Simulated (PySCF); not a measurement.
A PySCF script (with the pyscf-properties extension) for the NMR shieldings of `F[C@H]1C=CC[Se]1`, C4H5FSe, on a GFN2-xTB geometry:

```python
import basis_set_exchange as bse
import numpy as np
from pyscf import gto, dft
from pyscf.prop import nmr

atoms = """
F    -1.797923   -1.400627    0.831024
C    -1.252965   -0.687197   -0.207662
C    -0.792717    0.654064    0.264944
C     0.503584    0.904992    0.286181
C     1.458063   -0.130635   -0.194792
Se    0.354628   -1.610001   -0.905108
H    -2.024899   -0.645998   -0.985715
H    -1.547168    1.337367    0.620902
H     0.915415    1.837008    0.642761
H     2.099201    0.241930   -0.995597
H     2.090206   -0.498233    0.617098
"""
names = dict.fromkeys(["F", "C", "Se", "H"], "pcSseg-1")
basis = {el: gto.basis.parse(bse.get_basis(n, elements=[el], fmt="nwchem")) for el, n in names.items()}
mol = gto.M(atom=atoms, basis=basis, charge=0, verbose=0)
mf = dft.RKS(mol, xc="PBE0")
mf.grids.level = 2
mf.grids.alignment = dft.numint.BLKSIZE   # the property module wants whole blocks of grid points
mf.conv_tol = 1e-9
mf.kernel()

calc = nmr.RKS(mf)   # GIAO
C = mf.mo_coeff
Co = C[:, mf.mo_occ > 0]
resp = mf.gen_response(singlet=True, hermi=2)
def vind(x):   # induced exchange potential for any number of trial vectors
    d = np.einsum("pi,xij,qj->xpq", C, 2 * x.reshape(-1, C.shape[1], Co.shape[1]), Co, optimize=True)
    return np.einsum("xpq,pi,qj->xij", resp(d - d.transpose(0, 2, 1)), C, Co, optimize=True).ravel()
mo1, _ = nmr.rhf.solve_mo1(calc, with_cphf=vind)
sigma = calc.kernel(mo1)
for i, s in enumerate(sigma):   # ppm
    w = np.linalg.eigvalsh((s + s.T) / 2)
    print("%2d %-2s iso %8.1f  s11 %8.1f  s22 %8.1f  s33 %8.1f" % (i, mol.atom_pure_symbol(i), w.mean(), *w))
```

Question: Give the expected output.

Answer: 
```
 0 F  iso    323.3  s11    249.8  s22    336.0  s33    384.1
 1 C  iso     71.1  s11     22.7  s22     83.2  s33    107.3
 2 C  iso     49.4  s11    -52.8  s22     69.9  s33    131.2
 3 C  iso     43.6  s11    -55.9  s22     50.6  s33    136.2
 4 C  iso    143.3  s11    106.7  s22    148.9  s33    174.3
 5 Se iso   1420.7  s11    887.3  s22   1349.7  s33   2025.0
 6 H  iso     24.3  s11     19.4  s22     24.1  s33     29.5
 7 H  iso     25.3  s11     23.4  s22     25.3  s33     27.3
 8 H  iso     25.4  s11     23.0  s22     26.0  s33     27.0
 9 H  iso     27.9  s11     21.9  s22     25.9  s33     36.0
10 H  iso     27.5  s11     21.6  s22     25.7  s33     35.2
```

These numbers come from an equivalent density-fitted implementation of the same equations, which agrees with the script to about 0.01 ppm for H and up to a few tenths of a ppm for heavy atoms, so last digits may differ.

Relativistic effects, spin–orbit coupling among them, are left out; they matter for Se and for the light atoms bonded to it.

Size and cost of the density-fitted run: 151 basis functions, 11 s wall time on 1 thread of an AMD EPYC 9R45 96-Core, shared host; peak memory 0.76 GiB.
